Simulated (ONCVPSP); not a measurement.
# Logarithmic derivatives: H, ONCV

ONCVPSP 4.0.1 input, shortened (lines: element, Z, core and valence counts, functional; n l f; lmax; l rc ep ncon nbas qcut; lloc lpopt rc5 dvloc0; l nproj debl; icmod fcfact rcfact), PBEsol, non-relativistic:

```
  H 1.00    0    1  -116133      upf
    1    0    1.00
    1
    0    1.20    0.00    3    6    5.10
    1    1.00    0.03    4    7    8.30
    4    5    0.70    0.00
    0    2    3.30
    1    2    0.70
    0    0.00    0.00
```

The phase is arctan(r·R′/R) of the radial function R(r), unwrapped; energies in Ha, scanned from -2 to 5 Ha. A pole is an energy at which the radial function vanishes at the test radius. The pseudo phase is shifted by a multiple of π to meet the all-electron one at the reference energy, and phase errors are pseudo minus all-electron; the curves can meet again beyond the range given. Levels narrower than the energy grid can be missing from the lists of poles.

**Question.** For each channel, where are the poles, and over which energies does the pseudopotential scatter like the atom?

**Answer.**

| channel | radius (bohr) | reference energy (Ha) | poles, all-electron | poles, pseudo | unbroken range about the reference energy with phases within 0.05 rad | phase error 1 Ha above the reference energy (rad) |
| --- | --- | --- | --- | --- | --- | --- |
| s | 1.22 | -0.23 | 1.48 | 1.48 | the whole range | -0.000 |
| p | 1.01 | 0.03 | none | none | the whole range | +0.000 |

Phases in the p channel:

```json
{"E (Ha)": "-1.98", "all-electron": "0.956", "pseudo": "0.956"}
{"E (Ha)": "-1.80", "all-electron": "0.932", "pseudo": "0.932"}
{"E (Ha)": "-1.62", "all-electron": "0.907", "pseudo": "0.907"}
{"E (Ha)": "-1.44", "all-electron": "0.879", "pseudo": "0.879"}
{"E (Ha)": "-1.26", "all-electron": "0.849", "pseudo": "0.849"}
{"E (Ha)": "-1.08", "all-electron": "0.815", "pseudo": "0.815"}
{"E (Ha)": "-0.90", "all-electron": "0.778", "pseudo": "0.778"}
{"E (Ha)": "-0.72", "all-electron": "0.738", "pseudo": "0.738"}
{"E (Ha)": "-0.54", "all-electron": "0.693", "pseudo": "0.693"}
{"E (Ha)": "-0.36", "all-electron": "0.642", "pseudo": "0.642"}
{"E (Ha)": "-0.18", "all-electron": "0.587", "pseudo": "0.587"}
{"E (Ha)": "0.00", "all-electron": "0.526", "pseudo": "0.526"}
{"E (Ha)": "0.18", "all-electron": "0.458", "pseudo": "0.458"}
{"E (Ha)": "0.36", "all-electron": "0.383", "pseudo": "0.383"}
{"E (Ha)": "0.54", "all-electron": "0.300", "pseudo": "0.300"}
{"E (Ha)": "0.72", "all-electron": "0.211", "pseudo": "0.211"}
{"E (Ha)": "0.90", "all-electron": "0.116", "pseudo": "0.116"}
{"E (Ha)": "1.08", "all-electron": "0.015", "pseudo": "0.015"}
{"E (Ha)": "1.26", "all-electron": "-0.090", "pseudo": "-0.090"}
{"E (Ha)": "1.44", "all-electron": "-0.196", "pseudo": "-0.196"}
{"E (Ha)": "1.62", "all-electron": "-0.302", "pseudo": "-0.302"}
{"E (Ha)": "1.80", "all-electron": "-0.405", "pseudo": "-0.405"}
{"E (Ha)": "1.98", "all-electron": "-0.502", "pseudo": "-0.502"}
{"E (Ha)": "2.16", "all-electron": "-0.594", "pseudo": "-0.594"}
{"E (Ha)": "2.34", "all-electron": "-0.679", "pseudo": "-0.679"}
{"E (Ha)": "2.52", "all-electron": "-0.757", "pseudo": "-0.757"}
{"E (Ha)": "2.70", "all-electron": "-0.828", "pseudo": "-0.828"}
{"E (Ha)": "2.88", "all-electron": "-0.892", "pseudo": "-0.892"}
{"E (Ha)": "3.06", "all-electron": "-0.950", "pseudo": "-0.950"}
{"E (Ha)": "3.24", "all-electron": "-1.002", "pseudo": "-1.002"}
{"E (Ha)": "3.42", "all-electron": "-1.050", "pseudo": "-1.050"}
{"E (Ha)": "3.60", "all-electron": "-1.093", "pseudo": "-1.093"}
{"E (Ha)": "3.78", "all-electron": "-1.132", "pseudo": "-1.132"}
{"E (Ha)": "3.96", "all-electron": "-1.167", "pseudo": "-1.167"}
{"E (Ha)": "4.14", "all-electron": "-1.200", "pseudo": "-1.200"}
{"E (Ha)": "4.32", "all-electron": "-1.229", "pseudo": "-1.229"}
{"E (Ha)": "4.50", "all-electron": "-1.256", "pseudo": "-1.256"}
{"E (Ha)": "4.68", "all-electron": "-1.282", "pseudo": "-1.282"}
{"E (Ha)": "4.86", "all-electron": "-1.305", "pseudo": "-1.305"}
```

Cost: the ONCVPSP run behind this needed 1.1 s (wall time) on one thread (processor not recorded). The command was `oncvpspnr.x < H.dat > H.out`.
